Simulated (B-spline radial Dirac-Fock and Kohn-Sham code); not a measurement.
## Binding energies of Fr⁶⁺ at several levels of theory

System: Fr⁶⁺ in the configuration [Xe] 4f14 5d10 6s2 6p1.

The density-functional columns are spherical, spin-unpolarised Dirac-Kohn-Sham results without Breit or QED terms: −ε is minus the orbital energy of the initial state and ΔSCF the difference of two total energies. The reference in the last column comes from ΔSCF Dirac-Fock with Breit, self-energy and vacuum polarisation, finite nucleus, configuration average. All numbers are from a radial atomic solver, in eV; a selection of levels is shown. The Kohn-Sham columns are given as differences from the reference. For the 1s level of heavy atoms much of the gap between ΔSCF and the reference is the Breit and QED part, -605.4 eV here; for other levels the error of the functional can be larger.

| level | PBE −ε − DF | PBE ΔSCF − DF | LDA −ε − DF | LDA ΔSCF − DF | Dirac-Fock |
| --- | --- | --- | --- | --- | --- |
| 1s | -33.4 | +676.1 | -109.5 | +597.3 | 101204.0 |
| 2s | -171.8 | -35.4 | -183.7 | -47.0 | 18719.2 |
| 2p1/2 | -113.4 | +63.9 | -119.1 | +58.2 | 17979.5 |
| 2p3/2 | -146.9 | -4.3 | -149.6 | -6.8 | 15104.2 |
| 3s | -106.8 | -63.5 | -109.9 | -66.5 | 4733.0 |
| 3p1/2 | -86.3 | -39.6 | -87.6 | -40.7 | 4400.6 |
| 3p3/2 | -87.7 | -46.5 | -88.1 | -46.8 | 3741.9 |
| 3d3/2 | -64.6 | -15.4 | -64.3 | -15.0 | 3210.4 |
| 3d5/2 | -67.0 | -19.7 | -66.6 | -19.3 | 3075.2 |
| 4s | -63.8 | -42.4 | -65.3 | -43.9 | 1234.7 |
| 4p1/2 | -54.8 | -33.4 | -55.4 | -34.1 | 1087.2 |
| 4p3/2 | -53.8 | -33.8 | -54.5 | -34.5 | 919.2 |
| 4d3/2 | -40.5 | -20.6 | -40.6 | -20.6 | 681.3 |
| 4d5/2 | -40.4 | -20.9 | -40.4 | -20.9 | 650.0 |
| 4f5/2 | -20.6 | -0.9 | -20.1 | -0.4 | 336.6 |
| 4f7/2 | -20.9 | -1.3 | -20.4 | -0.8 | 329.2 |
| 5s | -25.2 | -12.9 | -24.8 | -12.5 | 313.6 |
| 5p1/2 | -19.8 | -7.9 | -19.4 | -7.4 | 257.2 |
| 5p3/2 | -19.9 | -8.8 | -19.8 | -8.7 | 221.4 |
| 5d3/2 | -9.5 | +0.6 | -9.2 | +0.9 | 136.7 |
| 5d5/2 | -9.5 | +0.4 | -9.3 | +0.6 | 131.7 |
| 6s | -4.1 | +2.7 | -3.5 | +3.3 | 93.86 |
| 6p | -5.0 | +0.8 | -4.5 | +1.3 | 75.14 |

Values without a named source are computed, but for edge energies of neutral atoms, which are taken from tables.

One of the runs behind this took 9.3 s (wall time) on one thread of Intel Xeon 6975P-C (Granite Rapids). The host was shared with other jobs, which can slow a run.
